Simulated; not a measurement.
Consider the ligand exchange at a Zn–N bond: `[NH2][Zn][SH]` + HCl → `[SH][Zn][Cl]` + NH₃.

Isolated molecules relaxed with PBE0-D4/def2-TZVP; ΔE leaves out vibrations. CCSD(T)/CBS is the MP2 limit (def2-TZVPP, def2-QZVPP) plus CCSD(T) − MP2 in def2-TZVPP, frozen cores. This one scheme is used for every species. DFT in def2-TZVPP. Scalar relativity is left out up to krypton. Each species was taken in one conformer, which may not be the lowest.

```tsv
species	LC-ωPBE energy (Eh)
`[NH2][Zn][SH]`	-2233.85293
HCl	-460.69673
`[SH][Zn][Cl]`	-2638.03952
NH₃	-56.55397
```

(1) Work out ΔE.

(2) What do rigid-rotor, harmonic-oscillator terms from PBE0-D4/def2-TZVP frequencies (298.15 K, 1 bar) make of the CCSD(T)/CBS value? (Best estimate.)

Largest T1 diagnostic among the species: 0.015.

Results:

(1) ΔE = (-2638.03952) + (-56.55397) − (-2233.85293) − (-460.69673) = -0.04383 Eh = -1.19 eV. CCSD(T)/CBS gives -1.25 eV.

(2) The calculation gave: ΔZPE = +0.11 eV, ΔH = -1.15 eV, ΔS = 0 J/(mol·K), ΔG = -1.15 eV.

From PBE to PBE0 (25 % exact exchange), in def2-TZVPP and without D4, ΔE moves by −0.10 eV. Leaving LDA and LC-ωPBE aside and taking each functional with its dispersion term where it has one, the values, not all of them listed here, spread over 0.20 eV, from BHLYP-D4 to BLYP-D4. LDA lies +0.10 eV from PBE without D4.

Wall-clock times of runs on species here (2 to 6 atoms): BLYP-D4/def2-TZVPP single point (4 runs), 0.2 to 0.95 s each; PBE0-D4/def2-TZVP vibrational analysis (4 runs), 1.5 to 34 s each. They ran on 2 to 4 threads of AMD EPYC 7R13 or Arm Neoverse V2 (where recorded). Some hosts were shared, so the times are rough. The program was a development build.
